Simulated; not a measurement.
Species: CH₃ISi, SMILES `C=[SiH]I` (charge 0, multiplicity 1).

Question: Give a relaxed geometry from PBE0-D3(BJ)/def2-TZVP.

Answer: One answer among several that fit: the end point of this relaxation (other conformers can exist; outside a Z-matrix the atoms follow the SMILES, hydrogens last).
Bonded distances (Å): C1–Si2 1.693, C1–H4 1.085, C1–H5 1.082, Si2–I3 2.404, Si2–H6 1.476. Bond angles (°): Si2–C1–H4 119.9, Si2–C1–H5 123.3, H4–C1–H5 116.8, C1–Si2–I3 123.7, C1–Si2–H6 124.4, I3–Si2–H6 111.9.
